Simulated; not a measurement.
Trial structure: Mo(O)2Cl2, multiplicity 3.

```xyz
5

Mo     0.1619    -0.0449     0.0270
O      1.2831    -0.5668    -0.9542
O      0.5910     0.2049     1.6150
Cl    -0.5919     1.8384    -0.7569
Cl    -1.4440    -1.4316     0.0691
```
Charge 0, spin multiplicity 3.

Task: Describe the outcome of relaxing it with PBE0/def2-TZVP with def2 ECPs, unrestricted as run.

Result: After 6 energy evaluations the energy has fallen by 31.7 kcal/mol and the intended bonds are there, in a shape that is four-coordinate with largest angles of 120° and 109°. The end point (Cs): minimum.

Final geometry:
```xyz
5

Mo     0.2182    -0.0514     0.0291
O      1.3502    -0.6142    -1.0436
O      0.6859     0.2599     1.8257
Cl    -0.6918     1.8323    -0.7994
Cl    -1.5624    -1.4267    -0.0118
```

At this level the state lies 70.5 kcal/mol above the end found at multiplicity 1. At the end point <S²> = 2.01. Spin–orbit coupling is left out, which matters for heavy atoms. Bonds are judged by distance (1.2 times the sum of covalent radii, 1.32 for bridging hydrogen, 1.5 where pieces are held stiffly; atoms across a flat four-ring of two O, N, S or halogen bridges, and doubly bridged s-block atoms, are not joined).
